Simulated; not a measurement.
Polarisability of the astatine ion At6+, [Xe] 4f14 5d10 6s1, at imaginary frequency. All-electron calculation, scalar-relativistic Kohn-Sham, PBE, spin-polarised, spherical densities, finite nucleus; open shells are filled with parallel spins first (spin-orbit coupling, left out, can overturn this in heavy ions); Fermi nuclear charge, rms radius 5.5391 fm. Program: a radial shooting solver on a logarithmic mesh with Libxc functionals. Response by self-consistent Sternheimer equations with the Hartree and adiabatic LDA kernel, the relativistic mass of each level held fixed and spin-orbit coupling left out.

w (hartree)  alpha1(iw) (bohr^3)  alpha2(iw) (bohr^5)
0.00266                    3.845                6.482
0.0143                     3.844                6.481
0.0360                     3.839                6.478
0.0697                     3.824                6.468
0.118                      3.786                6.444
0.186                      3.704                6.389
0.280                      3.549                6.275
0.413                      3.289                6.055
0.605                      2.913                5.653
0.892                      2.449                4.980
1.35                       1.941                4.002
2.12                       1.397                2.827
3.59                      0.8271                1.666
6.94                      0.3492               0.7057
17.5                     0.08985               0.1522

Static values: alpha1 = 3.845 bohr^3 (0.5698 angstrom^3; uncoupled 6.220), alpha2 = 6.482 bohr^5, alpha3 = 25.35 bohr^7. C6 = 16.09, C8 = 154.0, triple-dipole C9 = 40.30 atomic units. One-pole (London) frequency 4 C6 / (3 alpha1^2) = 1.451 hartree, against 3.012 for minus the highest occupied eigenvalue.

The calculation behind this took 1.5 s on one thread (processor not recorded).
